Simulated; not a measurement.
The radium ion Ra+, 87 electrons, occupied as [Rn] 7s1 (the NIST ground configuration).

All-electron calculation, non-relativistic Kohn-Sham, PBE, spin-polarised, spherical densities, point nucleus; open shells are filled with parallel spins first (spin-orbit coupling, left out, can overturn this in heavy ions); relativity is left out, which matters for an element this heavy. Program: a radial shooting solver on a logarithmic mesh with Libxc functionals.

Energy parts (Ry):
total: -46195.9962
kinetic: 46186.2161
electron-nucleus: -109630.1542
Hartree: 18058.1479
exchange-correlation: -810.2060

Orbitals (lengths in bohr, moments of r in powers of bohr):
orbital,occ.,eigenvalue (Ry),<1/r>,<r^4>
1s up,1,-6730.075,87.44,3.923e-07
1s down,1,-6730.074,87.44,3.923e-07
2s up,1,-1155.146,20.69,0.00006189
2s down,1,-1155.145,20.69,0.00006189
2p up,3,-1115.660,20.73,0.00003847
2p down,3,-1115.660,20.73,0.00003847
3s up,1,-285.7737,8.109,0.002023
3s down,1,-285.7735,8.109,0.002023
3p up,3,-266.6714,8.070,0.001765
3p down,3,-266.6712,8.070,0.001765
3d up,5,-230.9999,8.016,0.001140
3d down,5,-230.9997,8.016,0.001140
4s up,1,-69.53456,3.632,0.04080
4s down,1,-69.53418,3.632,0.04080
4p up,3,-60.88518,3.553,0.04252
4p down,3,-60.88480,3.553,0.04252
4d up,5,-44.81704,3.393,0.04582
4d down,5,-44.81664,3.393,0.04582
4f up,7,-22.72609,3.131,0.05238
4f down,7,-22.72568,3.131,0.05238
5s up,1,-14.67805,1.640,0.7949
5s down,1,-14.67711,1.640,0.7947
5p up,3,-11.48619,1.546,0.9993
5p down,3,-11.48513,1.546,0.9990
5d up,5,-6.02167,1.332,1.859
5d down,5,-6.02008,1.332,1.858
6s up,1,-2.47482,0.6825,22.44
6s down,1,-2.46907,0.6835,22.19
6p up,3,-1.64418,0.5957,39.63
6p down,3,-1.63534,0.5980,38.61
6d up,0,-0.55123,0.3855,267.6
7s up,1,-0.53076,0.2633,879.0
6d down,0,-0.52263,0.3974,224.0
7p up,0,-0.37094,0.2183,1847

The highest occupied level is 7s up at -7.221 eV. The configuration is held as typed, so some empty levels lie below it. The electron density at the nucleus is 4.911e+05 e/bohr^3. The density falls to 0.001 e/bohr^3 at r = 4.90 bohr. Virial ratio -V/T = 2.00021. Spin moment in Bohr magnetons: 1.

The calculation behind this needed 0.26 s on one thread (processor not recorded).
